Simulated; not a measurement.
# Nudged elastic band run: Cl$_{5}$H$_{3}$OW

The input (input.yaml):

```yaml
crystal:
  periodic: [false, false, false]
  atoms:
    - { symbol: W, position_ang: [-0.236809, -0.407291, -0.404758] }
    - { symbol: O, position_ang: [0.24729, -0.13088, 1.312987] }
    - { symbol: H, position_ang: [0.555284, 0.455991, 1.995509] }
    - { symbol: Cl, position_ang: [1.960351, -0.863157, -0.996676] }
    - { symbol: Cl, position_ang: [0.116401, 1.901124, -0.671549] }
    - { symbol: Cl, position_ang: [-2.470868, -0.048868, 0.10118] }
    - { symbol: Cl, position_ang: [-0.586404, -2.667796, -0.143837] }
    - { symbol: Cl, position_ang: [-0.792989, -0.434267, -2.644612] }
    - { symbol: H, position_ang: [1.251394, 2.380968, 2.815525] }
    - { symbol: H, position_ang: [1.385451, 1.968976, 3.425331] }
basis:
  gaussian: { orbitals: def2-SVP }
hamiltonian:
  xc: hf
neb:
  order_check: false
  images: 7
  f_tol: 0.03
  max_iterations: 58
  final_atoms:
    - { symbol: W, position_ang: [-0.47267617, -0.66819589, -0.39051867] }
    - { symbol: O, position_ang: [-0.04679325, 0.11020042, 1.64226018] }
    - { symbol: H, position_ang: [0.31849006, 0.96457566, 1.85821865] }
    - { symbol: Cl, position_ang: [1.50599949, 0.41128662, -0.97350759] }
    - { symbol: Cl, position_ang: [1.44208087, 3.11788393, 1.71169779] }
    - { symbol: Cl, position_ang: [-2.56581193, 0.21287993, -0.19009843] }
    - { symbol: Cl, position_ang: [0.06408033, -2.65756917, 0.69033561] }
    - { symbol: Cl, position_ang: [-0.82374929, -1.5430241, -2.52252607] }
    - { symbol: H, position_ang: [1.91972887, 2.70317398, 0.60126699] }
    - { symbol: H, position_ang: [0.08775202, -0.49641138, 2.36197154] }
  initial_path:
    images:
      - { positions_ang: [[-0.236809, -0.407291, -0.404758], [0.24729, -0.13088, 1.312987], [0.555284, 0.455991, 1.995509], [1.960351, -0.863157, -0.996676], [0.116401, 1.901124, -0.671549], [-2.470868, -0.048868, 0.10118], [-0.586404, -2.667796, -0.143837], [-0.792989, -0.434267, -2.644612], [1.251394, 2.380968, 2.815525], [1.385451, 1.968976, 3.425331]] }
      - { positions_ang: [[-0.19406313, -0.30585027, -0.29718412], [0.23691575, -0.08783231, 1.55948236], [0.24906614, 0.29498362, 2.18349004], [2.04641556, -0.67753959, -0.8113633], [0.09910466, 2.02211321, -0.51189665], [-2.46221608, -0.0072432, 0.15251005], [-0.48451967, -2.59788125, -0.0868741], [-0.68206803, -0.33725965, -2.57025147], [1.286488, 2.11701109, 2.22865246], [1.33397781, 1.73429833, 2.94253474]] }
      - { positions_ang: [[-0.15131726, -0.20440953, -0.18961025], [0.22654149, -0.04478461, 1.80597772], [-0.05715173, 0.13397625, 2.37147108], [2.13248012, -0.49192217, -0.6260506], [0.08180832, 2.14310242, -0.3522443], [-2.45356415, 0.03438161, 0.2038401], [-0.38263535, -2.52796649, -0.0299112], [-0.57114705, -0.2402523, -2.49589095], [1.321582, 1.85305417, 1.64177992], [1.28250461, 1.49962067, 2.45973848]] }
      - { positions_ang: [[-0.1085714, -0.1029688, -0.08203637], [0.21616724, -0.00173692, 2.05247308], [-0.36336959, -0.02703113, 2.55945212], [2.21854469, -0.30630476, -0.4407379], [0.06451198, 2.26409164, -0.19259195], [-2.44491223, 0.07600641, 0.25517016], [-0.28075102, -2.45805174, 0.0270517], [-0.46022608, -0.14324495, -2.42153042], [1.35667599, 1.58909726, 1.05490738], [1.23103142, 1.264943, 1.97694221]] }
      - { positions_ang: [[-0.06582553, -0.00152807, 0.0255375], [0.20579298, 0.04131078, 2.29896844], [-0.66958746, -0.18803851, 2.74743317], [2.30460925, -0.12068735, -0.25542521], [0.04721564, 2.38508085, -0.0329396], [-2.4362603, 0.11763121, 0.30650021], [-0.1788667, -2.38813698, 0.0840146], [-0.34930511, -0.04623761, -2.34716989], [1.39176999, 1.32514034, 0.46803484], [1.17955823, 1.03026533, 1.49414595]] }
      - { positions_ang: [[-0.16753819, -0.16819502, -0.07847654], [0.14264642, 0.05853319, 2.13479137], [-0.42256808, 0.10011503, 2.52512954], [2.10495681, 0.01230614, -0.4349458], [0.39593195, 2.56828162, 0.40321975], [-2.46864821, 0.14144339, 0.18235055], [-0.11812994, -2.45549503, 0.23559485], [-0.46791615, -0.42043423, -2.39100894], [1.52375971, 1.66964875, 0.50134288], [0.90660668, 0.64859615, 1.71110235]] }
      - { positions_ang: [[-0.26925085, -0.33486198, -0.18249059], [0.07949986, 0.0757556, 1.97061431], [-0.1755487, 0.38826858, 2.30282591], [1.90530437, 0.14529963, -0.6144664], [0.74464826, 2.75148239, 0.8393791], [-2.50103612, 0.16525557, 0.05820089], [-0.05739318, -2.52285308, 0.3871751], [-0.5865272, -0.79463086, -2.43484798], [1.65574943, 2.01415716, 0.53465091], [0.63365512, 0.26692698, 1.92805875]] }
      - { positions_ang: [[-0.37096351, -0.50152893, -0.28650463], [0.0163533, 0.09297801, 1.80643725], [0.07147068, 0.67642212, 2.08052228], [1.70565193, 0.27829313, -0.793987], [1.09336456, 2.93468316, 1.27553844], [-2.53342402, 0.18906775, -0.06594877], [0.00334357, -2.59021113, 0.53875535], [-0.70513825, -1.16882748, -2.47868702], [1.78773915, 2.35866557, 0.56795895], [0.36070357, -0.1147422, 2.14501514]] }
      - { positions_ang: [[-0.47267617, -0.66819589, -0.39051867], [-0.04679325, 0.11020042, 1.64226018], [0.31849006, 0.96457566, 1.85821865], [1.50599949, 0.41128662, -0.97350759], [1.44208087, 3.11788393, 1.71169779], [-2.56581193, 0.21287993, -0.19009843], [0.06408033, -2.65756917, 0.69033561], [-0.82374929, -1.5430241, -2.52252607], [1.91972887, 2.70317398, 0.60126699], [0.08775202, -0.49641138, 2.36197154]] }
```

Command:

```bash
$ dft run input.yaml --threads 4 --pin off --max-ram 5120MiB --backend cpu --events-out ev --progress --plain --runs-dir out
```

Output, in part (warnings, iteration lines):

```
NEB end point (image 0): max|allowed force component| = 2.944e-2 eV/Å (the criterion of neb.relax_end_points is 1.000e-2)
WARN: NEB end point (image 8): max|allowed force component| = 3.967e-2 eV/Å (the criterion of neb.relax_end_points is 1.000e-2). That is over neb.f_tol: it is no minimum, so the barrier can be far off. Relax it first
NEB iter   1: max|band force component| = 1.136e2 eV/Å  barrier→ = 27.3962 eV  barrier← = 29.5444 eV  Δτ_max = 0.2000 Å  (2035 SCF iters)
NEB iter   2: max|band force component| = 2.659e1 eV/Å  barrier→ = 3.6832 eV  barrier← = 5.8314 eV  Δτ_max = 0.2000 Å  (446 SCF iters)
NEB iter   3: max|band force component| = 1.182e1 eV/Å  barrier→ = 3.7474 eV  barrier← = 5.8957 eV  Δτ_max = 0.2000 Å  (428 SCF iters)
NEB iter   4: max|band force component| = 5.026e0 eV/Å  barrier→ = 4.5074 eV  barrier← = 6.6557 eV  Δτ_max = 0.2000 Å  (432 SCF iters)
NEB iter   5: max|band force component| = 3.107e0 eV/Å  barrier→ = 4.3082 eV  barrier← = 6.4565 eV  Δτ_max = 0.2000 Å  (483 SCF iters)
NEB iter   6: max|band force component| = 3.990e0 eV/Å  barrier→ = 3.4386 eV  barrier← = 5.5868 eV  Δτ_max = 0.1002 Å  (443 SCF iters)
NEB iter   7: max|band force component| = 3.923e0 eV/Å  barrier→ = 2.7681 eV  barrier← = 4.9163 eV  Δτ_max = 0.1014 Å  (427 SCF iters)
NEB iter   8: max|band force component| = 5.007e0 eV/Å  barrier→ = 2.0479 eV  barrier← = 4.1962 eV  Δτ_max = 0.1033 Å  (435 SCF iters)
NEB iter   9: max|band force component| = 4.403e0 eV/Å  barrier→ = 1.9477 eV  barrier← = 4.0960 eV  Δτ_max = 0.2000 Å  (456 SCF iters)
NEB iter  10: max|band force component| = 5.727e0 eV/Å  barrier→ = 1.7842 eV  barrier← = 3.9325 eV  Δτ_max = 0.1021 Å  (468 SCF iters)
NEB iter  11: max|band force component| = 1.667e0 eV/Å  barrier→ = 1.6993 eV  barrier← = 3.8475 eV  Δτ_max = 0.2000 Å  (485 SCF iters)
NEB iter  12: max|band force component| = 9.691e-1 eV/Å  barrier→ = 1.6453 eV  barrier← = 3.7935 eV  Δτ_max = 0.2000 Å  (516 SCF iters)
NEB iter  13: max|band force component| = 6.754e-1 eV/Å  barrier→ = 1.6634 eV  barrier← = 3.8116 eV  Δτ_max = 0.2000 Å  (510 SCF iters)
NEB iter  14: max|band force component| = 8.104e-1 eV/Å  barrier→ = 1.6317 eV  barrier← = 3.7799 eV  Δτ_max = 0.0993 Å  (514 SCF iters)
NEB iter  15: max|band force component| = 7.361e-1 eV/Å  barrier→ = 1.5905 eV  barrier← = 3.7388 eV  Δτ_max = 0.1012 Å  (503 SCF iters)
NEB iter  16: max|band force component| = 5.473e-1 eV/Å  barrier→ = 1.4858 eV  barrier← = 3.6340 eV  CI = image 3  Δτ_max = 0.1004 Å  (483 SCF iters)
NEB iter  17: max|band force component| = 1.625e0 eV/Å  barrier→ = 1.5142 eV  barrier← = 3.6624 eV  CI = image 3  Δτ_max = 0.0507 Å  (497 SCF iters)
NEB iter  18: max|band force component| = 1.782e0 eV/Å  barrier→ = 1.5974 eV  barrier← = 3.7456 eV  CI = image 3  Δτ_max = 0.1016 Å  (499 SCF iters)
NEB iter  19: max|band force component| = 1.586e0 eV/Å  barrier→ = 1.6930 eV  barrier← = 3.8412 eV  CI = image 3  Δτ_max = 0.1975 Å  (478 SCF iters)
NEB iter  20: max|band force component| = 1.672e0 eV/Å  barrier→ = 1.9421 eV  barrier← = 4.0904 eV  CI = image 3  Δτ_max = 0.1977 Å  (468 SCF iters)
NEB iter  21: max|band force component| = 1.829e0 eV/Å  barrier→ = 2.1713 eV  barrier← = 4.3195 eV  CI = image 3  Δτ_max = 0.2000 Å  (463 SCF iters)
NEB iter  22: max|band force component| = 1.138e0 eV/Å  barrier→ = 2.1189 eV  barrier← = 4.2671 eV  CI = image 3  Δτ_max = 0.1987 Å  (464 SCF iters)
NEB iter  23: max|band force component| = 1.030e0 eV/Å  barrier→ = 2.1717 eV  barrier← = 4.3199 eV  CI = image 3  Δτ_max = 0.1978 Å  (465 SCF iters)
NEB iter  24: max|band force component| = 1.202e0 eV/Å  barrier→ = 2.2516 eV  barrier← = 4.3998 eV  CI = image 3  Δτ_max = 0.2000 Å  (469 SCF iters)
NEB iter  25: max|band force component| = 1.206e0 eV/Å  barrier→ = 2.3229 eV  barrier← = 4.4711 eV  CI = image 3  Δτ_max = 0.1379 Å  (473 SCF iters)
NEB iter  26: max|band force component| = 1.414e0 eV/Å  barrier→ = 2.5325 eV  barrier← = 4.6808 eV  CI = image 3  Δτ_max = 0.1979 Å  (478 SCF iters)
NEB iter  27: max|band force component| = 1.086e0 eV/Å  barrier→ = 2.8394 eV  barrier← = 4.9877 eV  CI = image 3  Δτ_max = 0.1709 Å  (484 SCF iters)
NEB iter  28: max|band force component| = 8.788e-1 eV/Å  barrier→ = 2.9292 eV  barrier← = 5.0774 eV  CI = image 3  Δτ_max = 0.0883 Å  (462 SCF iters)
NEB iter  29: max|band force component| = 4.243e-1 eV/Å  barrier→ = 2.8762 eV  barrier← = 5.0244 eV  CI = image 3  Δτ_max = 0.0599 Å  (466 SCF iters)
NEB iter  30: max|band force component| = 4.311e-1 eV/Å  barrier→ = 2.8501 eV  barrier← = 4.9983 eV  CI = image 3  Δτ_max = 0.0299 Å  (486 SCF iters)
NEB iter  31: max|band force component| = 5.052e-1 eV/Å  barrier→ = 2.8266 eV  barrier← = 4.9748 eV  CI = image 3  Δτ_max = 0.0300 Å  (478 SCF iters)
NEB iter  32: max|band force component| = 6.099e-1 eV/Å  barrier→ = 2.7956 eV  barrier← = 4.9438 eV  CI = image 3  Δτ_max = 0.0301 Å  (475 SCF iters)
NEB iter  33: max|band force component| = 7.499e-1 eV/Å  barrier→ = 2.7535 eV  barrier← = 4.9017 eV  CI = image 3  Δτ_max = 0.0301 Å  (468 SCF iters)
NEB iter  34: max|band force component| = 1.014e0 eV/Å  barrier→ = 2.6815 eV  barrier← = 4.8297 eV  CI = image 3  Δτ_max = 0.0299 Å  (483 SCF iters)
NEB iter  35: max|band force component| = 1.195e0 eV/Å  barrier→ = 2.6104 eV  barrier← = 4.7586 eV  CI = image 3  Δτ_max = 0.0599 Å  (481 SCF iters)
NEB iter  36: max|band force component| = 1.408e0 eV/Å  barrier→ = 2.4807 eV  barrier← = 4.6290 eV  CI = image 3  Δτ_max = 0.1197 Å  (484 SCF iters)
NEB iter  37: max|band force component| = 1.681e0 eV/Å  barrier→ = 2.2777 eV  barrier← = 4.4259 eV  CI = image 3  Δτ_max = 0.1195 Å  (455 SCF iters)
NEB iter  38: max|band force component| = 2.114e0 eV/Å  barrier→ = 2.2496 eV  barrier← = 4.3978 eV  CI = image 3  Δτ_max = 0.1987 Å  (467 SCF iters)
NEB iter  39: max|band force component| = 3.381e0 eV/Å  barrier→ = 2.6083 eV  barrier← = 4.7566 eV  CI = image 3  Δτ_max = 0.0804 Å  (459 SCF iters)
NEB iter  40: max|band force component| = 2.625e0 eV/Å  barrier→ = 2.6365 eV  barrier← = 4.7848 eV  CI = image 3  Δτ_max = 0.1837 Å  (453 SCF iters)
NEB iter  41: max|band force component| = 7.295e-1 eV/Å  barrier→ = 2.3800 eV  barrier← = 4.5282 eV  CI = image 3  Δτ_max = 0.0948 Å  (463 SCF iters)
NEB iter  42: max|band force component| = 4.310e-1 eV/Å  barrier→ = 2.3824 eV  barrier← = 4.5307 eV  CI = image 3  Δτ_max = 0.0421 Å  (468 SCF iters)
NEB iter  43: max|band force component| = 4.174e-1 eV/Å  barrier→ = 2.3996 eV  barrier← = 4.5478 eV  CI = image 3  Δτ_max = 0.0518 Å  (467 SCF iters)
NEB iter  44: max|band force component| = 5.054e-1 eV/Å  barrier→ = 2.4148 eV  barrier← = 4.5630 eV  CI = image 3  Δτ_max = 0.0910 Å  (476 SCF iters)
NEB iter  45: max|band force component| = 8.028e-1 eV/Å  barrier→ = 2.3396 eV  barrier← = 4.4878 eV  CI = image 3  Δτ_max = 0.0455 Å  (473 SCF iters)
NEB iter  46: max|band force component| = 9.056e-1 eV/Å  barrier→ = 2.3124 eV  barrier← = 4.4606 eV  CI = image 3  Δτ_max = 0.0909 Å  (470 SCF iters)
NEB iter  47: max|band force component| = 8.047e-1 eV/Å  barrier→ = 2.3902 eV  barrier← = 4.5384 eV  CI = image 3  Δτ_max = 0.1471 Å  (468 SCF iters)
NEB iter  48: max|band force component| = 1.035e0 eV/Å  barrier→ = 2.3071 eV  barrier← = 4.4554 eV  CI = image 3  Δτ_max = 0.0731 Å  (461 SCF iters)
NEB iter  49: max|band force component| = 5.710e-1 eV/Å  barrier→ = 2.3468 eV  barrier← = 4.4951 eV  CI = image 3  Δτ_max = 0.1468 Å  (467 SCF iters)
NEB iter  50: max|band force component| = 7.532e-1 eV/Å  barrier→ = 2.3814 eV  barrier← = 4.5297 eV  CI = image 3  Δτ_max = 0.0573 Å  (485 SCF iters)
NEB iter  51: max|band force component| = 6.573e-1 eV/Å  barrier→ = 2.3354 eV  barrier← = 4.4836 eV  CI = image 3  Δτ_max = 0.0564 Å  (502 SCF iters)
NEB iter  52: max|band force component| = 4.168e-1 eV/Å  barrier→ = 2.3629 eV  barrier← = 4.5111 eV  CI = image 3  Δτ_max = 0.0273 Å  (494 SCF iters)
NEB iter  53: max|band force component| = 1.736e-1 eV/Å  barrier→ = 2.3684 eV  barrier← = 4.5166 eV  CI = image 3  Δτ_max = 0.0328 Å  (496 SCF iters)
NEB iter  54: max|band force component| = 1.135e-1 eV/Å  barrier→ = 2.3601 eV  barrier← = 4.5083 eV  CI = image 3  Δτ_max = 0.0174 Å  (499 SCF iters)
NEB iter  55: max|band force component| = 5.154e-2 eV/Å  barrier→ = 2.3606 eV  barrier← = 4.5088 eV  CI = image 3  Δτ_max = 0.0468 Å  (506 SCF iters)
NEB iter  56: max|band force component| = 8.418e-2 eV/Å  barrier→ = 2.3597 eV  barrier← = 4.5079 eV  CI = image 3  Δτ_max = 0.0213 Å  (500 SCF iters)
NEB iter  57: max|band force component| = 8.912e-2 eV/Å  barrier→ = 2.3583 eV  barrier← = 4.5066 eV  CI = image 3  Δτ_max = 0.0233 Å  (500 SCF iters)
NEB iter  58: max|band force component| = 7.599e-2 eV/Å  barrier→ = 2.3577 eV  barrier← = 4.5059 eV  CI = image 3  Δτ_max = 0.0233 Å  (494 SCF iters)
Error: NEB band did not converge after 58 iterations: max|band force component| = 7.60e-2 eV/Å (threshold 3.0e-2); raise `neb.max_iterations` in a new run, which can start from the last band evaluated (`neb.initial_path`, with `crystal.atoms` and `neb.final_atoms` set to its first and last images), …
```

The run ended unconverged. The band didn't meet its force threshold, so its energies are provisional: the largest band force was still 0.08 eV/Å, and over the last iterations the top stayed at 2.36 eV. Neighbouring images lie up to 2.1 Å apart, so the band is torn or far too coarse. The orbitals stay closed-shell, which can raise the energy where a bond breaks towards radicals; this wasn't checked here.

Final band (atoms are numbered from 1 in the order of the input):

| image | path coordinate (Å) | energy (kJ/mol) | W1–Cl5 (Å) | H9–H10 (Å) | O2–H10 (Å) |
| --- | --- | --- | --- | --- | --- |
| 0 | 0.00 | 0.0 | 2.35 | 0.75 | 3.19 |
| 1 | 1.56 | 4.4 | 2.31 | 0.75 | 3.07 |
| 2 | 3.13 | 56.1 | 2.34 | 0.74 | 2.18 |
| 3 | 4.69 | 227.5 | 2.40 | 0.91 | 1.31 |
| 4 | 6.74 | -173.8 | 3.09 | 3.23 | 0.95 |
| 5 | 8.79 | -198.3 | 4.06 | 3.30 | 0.95 |
| 6 | 10.84 | -207.3 | 4.75 | 2.67 | 0.95 |
| 7 | 12.89 | -203.1 | 4.93 | 2.80 | 0.95 |
| 8 | 14.94 | -207.3 | 4.73 | 4.09 | 0.95 |

Run time: 25 min on 4 threads of Intel(R) Xeon(R) Platinum 8259CL CPU @ 2.50GHz (Skylake/Cascade Lake) (shared host), peak memory 0.63 GiB.
